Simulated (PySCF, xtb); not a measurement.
B(H)2(Cl)(HOMe) (CH₆BClO), SMILES BCl.CO (of its parts, which are bonded in the computed structure), neutral, multiplicity 1.

GFN2-xTB (xtb 6.7.1) at its own geometry gives an orbital gap of 7.88 eV and a dipole moment of 6.82 D.

Coordinates come from a PBE-D3(BJ)/def2-SVP optimisation.

Question: What does ωB97X/def2-TZVP run with PySCF give? (Estimate from the structure and the level; the computed values follow.)

Answer: gap 11.78 eV (levels -9.80 and 1.98 eV), dipole 5.72 D.
